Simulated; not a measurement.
`[CH3][Ge]([CH3])([CH3])[Ge]([CH3])([CH3])[Ge]([CH3])([CH3])[CH3]`, 35 atoms. Hardware: 4 threads of Arm Neoverse V1 on a shared host.

The 6-31G sets use Cartesian d functions. Correlated methods freeze 35 core orbitals; core or outer-core shells of Ge are correlated, in sets that lack core-valence functions.

**Question.** How many basis functions does each of these runs have, and roughly what does it cost? PBE-D4/def2-SVP, charge 1 doublet at the geometry of the charge 0 singlet, energy, from earlier orbitals; r2SCAN-D4/def2-SVP, charge 0 singlet, energy and forces, from earlier orbitals; PBE0-D4/def2-SVP, charge 0 singlet, energy and forces, from earlier orbitals; PBE-D4/def2-SVP, charge 0 triplet at the geometry of the charge 0 singlet, energy, from earlier orbitals; B3LYP-D4/6-31G, charge 0 singlet, energy; PBE0-D4/def2-SVP, charge -1 doublet at the geometry of the charge 0 singlet, energy; HF/6-31G, charge 0 singlet, energy; r2SCAN-D4/def2-SVP, charge 0 singlet, relaxation, 4 steps; PBE-D4/def2-SVP, charge 0 singlet, energy, from earlier orbitals; PBE0-D4/def2-SVP, charge 1 doublet at the geometry of the charge 0 singlet, energy; RPA@PBE/def2-SVP, charge 0 singlet, energy, from earlier orbitals; PBE0-D4/def2-SVP, charge 0 triplet at the geometry of the charge 0 singlet, energy.

**Answer.** Other jobs shared the machine, so times can vary by a factor of up to 3.

```csv
run,functions,fitting or Cholesky vectors,wall time,peak host memory (GiB)
"HF/6-31G, charge 0 singlet, energy",207,2534,6.5 s,0.98
"PBE-D4/def2-SVP, charge 0 singlet, energy, from earlier orbitals",328,3709,11 s,0.88
"B3LYP-D4/6-31G, charge 0 singlet, energy",207,2534,11 s,1.1
"PBE-D4/def2-SVP, charge 1 doublet at the geometry of the charge 0 singlet, energy, from earlier orbitals",328,3709,21 s,1
"r2SCAN-D4/def2-SVP, charge 0 singlet, energy and forces, from earlier orbitals",328,3709,23 s,0.94
"PBE0-D4/def2-SVP, charge 0 singlet, energy and forces, from earlier orbitals",328,3373,26 s,1.8
"PBE0-D4/def2-SVP, charge 1 doublet at the geometry of the charge 0 singlet, energy",328,3373,46 s,2.7
"RPA@PBE/def2-SVP, charge 0 singlet, energy, from earlier orbitals",328,3373,49 s,1.6
"PBE-D4/def2-SVP, charge 0 triplet at the geometry of the charge 0 singlet, energy, from earlier orbitals",328,3709,57 s,2.3
"r2SCAN-D4/def2-SVP, charge 0 singlet, relaxation, 4 steps",328,3709,58 s,0.89
"PBE0-D4/def2-SVP, charge 0 triplet at the geometry of the charge 0 singlet, energy",328,3373,82 s,2.7
"PBE0-D4/def2-SVP, charge -1 doublet at the geometry of the charge 0 singlet, energy",328,3373,2.2 min,3.1
```
